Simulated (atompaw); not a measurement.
Cutoff test, Cm, PAW (atompaw)

- Element: curium
- Generator: atompaw 4.2.0.5
- Type: PAW
- Functional: LDA (PW92)
- Relativity: scalar-relativistic
- Frozen core: [Xe] 4f14 5d10
- Valence charge: 18
- Reference configuration: 5f7 6s2 6p6 6d1 7s1 7p1
- Partial waves: 6s (bound); 7s (bound); 6p (bound); 7p (bound); 6d (bound); 6d channel at 0.5 Ry; 5f (bound); 5f channel at 0.55 Ry
- Local potential: troulliermartins scheme with l = 4 at 0.5 Ry, radius 2.00 bohr
- Core correction: smooth core density matched at 2.45 bohr
- Augmentation charge: besselshape compensation charge, radius 2.15 bohr; PAW radius 2.55 bohr; waves and projectors: bloechl

The pseudo-atom Hamiltonian at the reference potential is diagonalised in spherical Bessel functions j_l(qr) that vanish at 20 bohr, with q² up to the cutoff. All-electron valence levels (Ry): 6s -4.2542, 7s -0.4194, 6p -2.0346, 7p -0.1396, 6d -0.2496, 5f -0.6248.

**Question.** How do the lowest levels (Ry) of each channel move with the cutoff, and are there ghosts?

**Answer.**

```json
{"cutoff (Ry)": "8", "s #1": "-2.4659", "s #2": "-0.4122", "s #3": "-0.0357", "s #4": "0.0830", "p #1": "-0.7719", "p #2": "-0.0732", "p #3": "0.0483", "d #1": "-0.2097", "f #1": "0.0737", "f #2": "0.1751", "Σ f·Δε (mRy)": "16156.1"}
{"cutoff (Ry)": "12", "s #1": "-3.7109", "s #2": "-0.4169", "s #3": "-0.0362", "s #4": "0.0825", "p #1": "-1.3182", "p #2": "-0.1149", "p #3": "0.0312", "d #1": "-0.2315", "f #1": "0.0733", "f #2": "0.1700", "Σ f·Δε (mRy)": "10317.0"}
{"cutoff (Ry)": "15", "s #1": "-3.9798", "s #2": "-0.4174", "s #3": "-0.0363", "s #4": "0.0824", "p #1": "-1.6560", "p #2": "-0.1282", "p #3": "0.0271", "d #1": "-0.2368", "f #1": "0.0713", "f #2": "0.1383", "Σ f·Δε (mRy)": "7719.4"}
{"cutoff (Ry)": "21", "s #1": "-4.2087", "s #2": "-0.4182", "s #3": "-0.0370", "s #4": "0.0812", "p #1": "-1.9066", "p #2": "-0.1356", "p #3": "0.0250", "d #1": "-0.2444", "f #1": "-0.1027", "f #2": "0.0755", "Σ f·Δε (mRy)": "4524.2"}
{"cutoff (Ry)": "30", "s #1": "-4.2245", "s #2": "-0.8667", "s #3": "-0.4180", "s #4": "-0.0361", "p #1": "-2.0240", "p #2": "-0.1392", "p #3": "0.0240", "d #1": "-0.2480", "f #1": "-0.4337", "f #2": "0.0745", "Σ f·Δε (mRy)": "1464.1"}
{"cutoff (Ry)": "40", "s #1": "-4.2377", "s #2": "-1.4239", "s #3": "-0.4190", "s #4": "-0.0365", "p #1": "-2.0312", "p #2": "-0.1394", "p #3": "0.0239", "d #1": "-0.2494", "f #1": "-0.5715", "f #2": "0.0744", "Σ f·Δε (mRy)": "427.8"}
{"cutoff (Ry)": "45", "s #1": "-4.2436", "s #2": "-1.4739", "s #3": "-0.4192", "s #4": "-0.0365", "p #1": "-2.0315", "p #2": "-0.1394", "p #3": "0.0239", "d #1": "-0.2495", "f #1": "-0.6052", "f #2": "0.0744", "Σ f·Δε (mRy)": "177.6"}
{"cutoff (Ry)": "55", "s #1": "-4.2519", "s #2": "-1.5079", "s #3": "-0.4194", "s #4": "-0.0366", "p #1": "-2.0328", "p #2": "-0.1395", "p #3": "0.0239", "d #1": "-0.2496", "f #1": "-0.6212", "f #2": "0.0743", "Σ f·Δε (mRy)": "40.6"}
{"cutoff (Ry)": "70", "s #1": "-4.2540", "s #2": "-1.5093", "s #3": "-0.4194", "s #4": "-0.0366", "p #1": "-2.0342", "p #2": "-0.1396", "p #3": "0.0238", "d #1": "-0.2496", "f #1": "-0.6247", "f #2": "0.0743", "Σ f·Δε (mRy)": "3.3"}
{"cutoff (Ry)": "80", "s #1": "-4.2542", "s #2": "-1.5098", "s #3": "-0.4194", "s #4": "-0.0366", "p #1": "-2.0345", "p #2": "-0.1396", "p #3": "0.0238", "d #1": "-0.2496", "f #1": "-0.6248", "f #2": "0.0743", "Σ f·Δε (mRy)": "0.9"}
{"cutoff (Ry)": "100", "s #1": "-4.2542", "s #2": "-1.5107", "s #3": "-0.4194", "s #4": "-0.0366", "p #1": "-2.0346", "p #2": "-0.1396", "p #3": "0.0238", "d #1": "-0.2496", "f #1": "-0.6248", "f #2": "0.0743", "Σ f·Δε (mRy)": "0.1"}
{"cutoff (Ry)": "400", "s #1": "-4.2542", "s #2": "-1.5108", "s #3": "-0.4194", "s #4": "-0.0366", "p #1": "-2.0346", "p #2": "-0.1396", "p #3": "0.0238", "d #1": "-0.2496", "f #1": "-0.6248", "f #2": "0.0743", "Σ f·Δε (mRy)": "0.0"}
```

Result: ghost state, extra bound levels that the all-electron valence spectrum of the same l lacks: s at -20.6 eV (a true bound ghost makes a file unfit for plane-wave use); 10 mRy is reached at 70 Ry and 1 mRy at 80 Ry.

Timing: the atompaw run behind this needed 11 s (wall time) on one thread (processor not recorded).
